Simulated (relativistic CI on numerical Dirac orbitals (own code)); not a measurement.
Radial Dirac CI calculation of Fl.

Command:

```sh
python run_levels.py task.json out
```

Input:

```
atom Fl  Z=114  charge=0  electrons=114
nucleus A=290  rms_radius_fm=6.1036
hamiltonian dirac-coulomb  breit=on  qed=on  c_scale=1
orbitals kli  potential=per-configuration
slater_scale 1
correlation none
mixing on
grid step=0.0125 r_max=393.8
scf mixing=0.4 start=green max_iterations=150 tolerance=2e-08 node_fill=0.05
configurations
  [Rn] 5f14 6d10 7s2 7p2
  [Rn] 5f14 6d10 7s2 7p 7d
  [Rn] 5f14 6d10 7s2 7p 8s
  [Rn] 5f14 6d10 7s2 7p 8p
  [Rn] 5f14 6d10 7s2 7p 8d
end
```

Output:

```
SCF 1: [Rn] 5f14 6d10 7s2 7p2
 iter      energy (Ha)   residual   last orbital (Ha)
    1    -49680.274910   2.94e+00     -0.28415
    2    -49709.667611   1.41e+00     -0.16496
    3    -49714.549787   6.19e-01     -0.17277
    4    -49715.754722   5.88e-02     -0.18720
    5    -49715.771662   2.70e-02     -0.17981
    6    -49715.774271   1.69e-02     -0.18090
    7    -49715.779340   3.71e-03     -0.18360
    8    -49715.778695   6.58e-04     -0.18298
    9    -49715.778815   1.25e-04     -0.18302
   10    -49715.778835   3.48e-06     -0.18305
   11    -49715.778834   4.90e-07     -0.18305
   12    -49715.778834   6.19e-08     -0.18305
   13    -49715.778834   4.78e-09     -0.18305
SCF 2: [Rn] 5f14 6d10 7s2 7p 7d
 iter      energy (Ha)   residual   last orbital (Ha)
    1    -49680.513769   2.93e+00     -0.05960
    2    -49709.473917   1.41e+00     -0.05561
    3    -49714.406098   6.09e-01     -0.05634
    4    -49715.580430   6.29e-02     -0.05682
    5    -49715.597488   2.19e-02     -0.05587
    6    -49715.602993   4.73e-03     -0.05604
    7    -49715.603778   1.73e-03     -0.05598
    8    -49715.604298   6.30e-04     -0.05598
    9    -49715.604272   4.33e-04     -0.05597
   10    -49715.604209   2.45e-06     -0.05597
   11    -49715.604211   9.11e-07     -0.05597
   12    -49715.604211   1.67e-07     -0.05597
   13    -49715.604211   7.17e-09     -0.05597
SCF 3: [Rn] 5f14 6d10 7s2 7p 8s
 iter      energy (Ha)   residual   last orbital (Ha)
    1    -49680.534589   2.93e+00     -0.13210
    2    -49709.530418   1.41e+00     -0.10972
      ... 24 steps not shown
SCF 5: [Rn] 5f14 6d10 7s2 7p 8d
 iter      energy (Ha)   residual   last orbital (Ha)
    1    -49680.494731   2.93e+00     -0.03329
    2    -49709.449369   1.41e+00     -0.03095
    3    -49714.384550   6.08e-01     -0.03143
    4    -49715.555155   6.58e-02     -0.03167
    5    -49715.572778   1.78e-02     -0.03104
    6    -49715.578634   4.82e-03     -0.03117
    7    -49715.579402   6.48e-04     -0.03120
    8    -49715.579612   1.93e-04     -0.03120
    9    -49715.579630   1.82e-05     -0.03119
   10    -49715.579627   2.68e-06     -0.03119
   11    -49715.579626   2.06e-06     -0.03119
   12    -49715.579626   2.79e-07     -0.03119
   13    -49715.579626   6.29e-08     -0.03119
   14    -49715.579626   3.07e-08     -0.03119
   15    -49715.579626   2.76e-09     -0.03119
orbital energies (Ha): 6s -5.9618  6p1/2 -4.4515  6p3/2 -2.5390  6d3/2 -0.8039  6d5/2 -0.6474  7s -0.6477  7p1/2 -0.3319  7p3/2 -0.1831
configuration averages (Ha): Dirac-Coulomb, Breit, QED
  7p2                         -49715.778834   85.676747   60.742556
  7p 7d                       -49715.604211   85.676059   60.742555
  7p 8s                       -49715.658736   85.676157   60.742716
  7p 8p                       -49715.614805   85.676111   60.742567
  7p 8d                       -49715.579626   85.676066   60.742560
levels: no., configuration, term, J, E (cm-1), weight
   1 7p2                    3P   0                0.0  0.75
   2 7p2                    3P   1            26871.1  1.00
   3 7p2                    1D   2            30430.6  0.59
   4 7p 8s                  3P*  0            41236.5  1.00
   5 7p 8s                  3P*  1            41678.7  0.69
   6 7p 8p                  3D   1            47956.3  0.74
   7 7p 8p                  3P   0            49478.1  0.69
   8 7p 8p                  3P   1            51067.2  0.50
   9 7p 8p                  3D   2            51342.4  0.51
  10 7p 7d                  3F*  2            52216.6  0.74
  11 7p 7d                  3P*  2            52628.5  0.46
  12 7p 7d                  3F*  3            52706.4  0.46
  13 7p 7d                  3D*  1            52844.4  0.51
  14 7p 8d                  3F*  2            57687.9  0.74
lowest total energy -49569.554972 Ha
end: converged
```

With so few configurations and no correlation, terms lie too far apart (by 10 to 50 % or more near neutrality), their order can be wrong, and levels of other configurations are missing.
